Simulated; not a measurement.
Values are calculated unless marked as measured or tabulated.
Task: Species: Cf. Configuration: [Rn] 5f10 7s2. Level of theory: Dirac Kohn-Sham, PBEsol, spin-unpolarised, spherical densities, finite nucleus; open shells are shared between the two j in proportion to 2j + 1; Fermi nuclear charge, rms radius 5.84 fm (estimated from 0.836 A^(1/3) + 0.57 fm) (a radial shooting solver on a logarithmic mesh with Libxc functionals).

Spin-orbit splittings of the eigenvalues, e(l+1/2) - e(l-1/2), with zeta = 2 splitting/(2l+1) and mean radii in bohr:

| shell | occ. | splitting (eV) | zeta (eV) | <r> j=l-1/2 | <r> j=l+1/2 |
|---|---|---|---|---|---|
| 2p | 6 | 5263 | 3509 | 0.04101 | 0.05209 |
| 3p | 6 | 1233 | 821.7 | 0.1250 | 0.1448 |
| 3d | 10 | 240.6 | 96.23 | 0.1244 | 0.1301 |
| 4p | 6 | 331.6 | 221.1 | 0.2859 | 0.3241 |
| 4d | 10 | 59.53 | 23.81 | 0.3183 | 0.3294 |
| 4f | 14 | 16.32 | 4.662 | 0.3132 | 0.3185 |
| 5p | 6 | 84.45 | 56.30 | 0.6088 | 0.6896 |
| 5d | 10 | 12.55 | 5.020 | 0.7580 | 0.7860 |
| 5f | 10 | 1.615 | 0.4613 | 1.181 | 1.236 |
| 6p | 6 | ? | ? | 1.460 | 1.743 |

Estimate the 6p splitting.

Result: 12.92 eV (zeta = 8.616 eV).

The calculation behind this took 0.23 s of wall time on one thread (processor not recorded).
